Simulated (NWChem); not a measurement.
```
                    SMILES    formula  geometry optimised at
-  -----------------------  ---------  ---------------------
A  [O]=[Mo]([OH])([F])=[S]    MoHSO2F          PBE0/def2-SVP
B           [OH][ZrH2][OH]     ZrH4O2          PBE0/def2-SVP
C     [Cl][Al]([Cl])[GeH3]  AlGeH3Cl2          PBE0/def2-SVP
D                       BI       BH2I          PBE0/def2-SVP
```

Task: Rank by dipole moment, lowest first, as NWChem gives it at PBE/def2-SVP; def2 core potentials past Kr. Flexible species stand in one conformer each, which need not be the lowest.

Result: D (0.09 D), C (1.35 D), A (2.86 D), B (3.56 D)
